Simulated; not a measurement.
Values are calculated unless marked as measured or tabulated.
The strontium ion Sr5+, 33 electrons, occupied as [Ar] 3d(3/2: 4, 5/2: 5) 4s2 4p(1/2: 2, 3/2: 2) (not the ground configuration).

Level of theory: Dirac Kohn-Sham, BLYP, spin-unpolarised, spherical densities, finite nucleus; Fermi nuclear charge, rms radius 4.224 fm (a radial shooting solver on a logarithmic mesh with Libxc functionals).

Energy parts (eV):
total: -86230.796
kinetic: 88847.811
electron-nucleus: -205465.618
Hartree: 33180.875
exchange-correlation: -2793.863

Orbitals (lengths in bohr, moments of r in powers of bohr):
orbital  occ.  eigenvalue (eV)       <r^4>  small-component weight
1s1/2       2        -16022.91  0.00001103                1.91e-02
2s1/2       2        -2246.936    0.002116                3.84e-03
2p1/2       2        -2053.278    0.001432                3.84e-03
2p3/2       4        -1984.816    0.001570                3.73e-03
3s1/2       2        -415.7802      0.1158                9.89e-04
3p1/2       2        -345.4691      0.1243                9.39e-04
3p3/2       4        -334.6735      0.1345                9.11e-04
3d3/2       4        -211.6115      0.1565                8.02e-04
3d5/2       5        -209.6829      0.1605                7.94e-04
4s1/2       2        -103.9084       4.443                2.28e-04
4p1/2       2         -84.1715       6.351                1.96e-04
4p3/2       2         -82.5298       6.768                1.91e-04

The highest occupied level is 4p3/2 at -82.530 eV. The electron density at the nucleus is 6.105e+04 e/bohr^3. Summed over all electrons, <r^2> = 16.85 bohr^2, which gives a Langevin (diamagnetic) susceptibility term of -13.3 x 10^-6 cm^3/mol. The density falls to 0.001 e/bohr^3 at r = 2.85 bohr.

The run behind this took 0.07 s on one thread (processor not recorded).
